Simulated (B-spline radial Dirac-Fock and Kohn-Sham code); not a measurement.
The M5-N67N67 Auger spectrum of Ra⁷⁺

System: radium as Ra⁷⁺ in the configuration 1s2 2s2 2p6 3s2 3p6 3d10 4s2 4p6 4d10 4f14 5s2 5p6 5d10 6s2 6p1.

Model: relaxed Dirac-Fock hole states (ΔSCF) with Breit and QED corrections and a finite nucleus. Program: a radial finite-basis atomic code. The two-hole levels come from diagonalising the Coulomb interaction among the jj configurations; intensities are independent-particle Coulomb rates. Kinetic energies are from the vacuum level. Electron correlation is not included. Open outer shells are spectators and are not coupled to the holes.

```tsv
kinetic energy (eV)	J	leading jj holes (weight)	leading LS term (weight)
2386.9	0	N6N6 (0.89)	¹S0 (0.75)
2398.1	2	N6N6 (0.88)	¹D2 (0.49)
2402.4	1	N6N7 (1.00)	³P1 (1.00)
2402.9	4	N6N6 (0.98)	³H4 (0.63)
2403.7	6	N6N7 (0.96)	¹I6 (0.97)
2405.4	2	N6N7 (0.80)	³P2 (0.56)
2405.8	0	N7N7 (0.89)	³P0 (0.75)
2409.8	3	N6N7 (1.00)	³F3 (1.00)
2410.2	4	N6N7 (0.98)	³F4 (0.35)
2411.8	5	N6N7 (1.00)	³H5 (1.00)
2413.3	2	N7N7 (0.91)	¹D2 (0.50)
2417.9	4	N7N7 (1.00)	³F4 (0.60)
2419.3	6	N7N7 (0.96)	³H6 (0.97)
```

The intensity is shared as follows: 2403.7 eV 43.9 %, 2419.3 eV 20.7 %, 2417.9 eV 9.2 %, 2411.8 eV 9.2 %, 2410.2 eV 6.6 %, 2413.3 eV 3.7 %, 2409.8 eV 2.7 %, 2405.4 eV 1.2 %, 2398.1 eV 1.1 %, 2402.9 eV 0.6 %, 2405.8 eV 0.4 %, 2402.4 eV 0.3 %, 2386.9 eV 0.3 %.

The strongest line, by its leading LS label ¹I6, lies at 2403.7 eV. The mean weight of the leading component is 0.94 in jj and 0.74 in LS coupling, so jj labels describe these levels better.

Run: 68 s of CPU time on 1 thread of Intel(R) Xeon(R) Platinum 8488C (shared host), peak memory 0.60 GiB.

Values without a named source are computed, but for edge energies of neutral atoms, which are taken from tables.
